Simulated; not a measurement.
Species: C₁₁H₁₀O, SMILES `COc1cccc2cccc-2c1` (C–O–C–C torsion 180°) (charge 0, multiplicity 1).

Task: Give a relaxed geometry from PBE0-D4/def2-SVP.

Result: One answer among several that fit: the end point of this relaxation, one of several conformers (outside a Z-matrix the atoms follow the SMILES, hydrogens last).
Z-matrix (Å, degrees):
```
C
H 1 1.0925
C 1 1.3948 2 114.11
C 1 1.3961 2 116.60 3 -180.00
O 4 1.3589 1 121.23 2 0.00
C 5 1.3970 4 120.44 1 0.00
H 6 1.0977 5 106.44 4 180.00
C 3 1.4007 1 125.18 2 0.00
H 8 1.0898 3 125.23 1 0.00
H 6 1.1049 7 108.63 5 -120.98
H 6 1.1049 7 108.63 10 -118.05
C 8 1.4067 9 126.39 3 180.00
H 12 1.0917 8 124.84 9 0.00
C 12 1.3983 13 125.01 8 -180.00
H 14 1.0895 12 126.73 13 0.00
C 4 1.4071 5 111.67 6 -180.00
C 16 1.3860 4 130.48 5 -180.00
H 17 1.0936 16 114.96 4 -180.00
H 16 1.0939 17 116.74 18 0.00
C 17 1.4004 18 115.54 16 -180.00
C 20 1.3856 17 128.43 18 180.00
H 20 1.0952 21 115.62 14 0.00
```
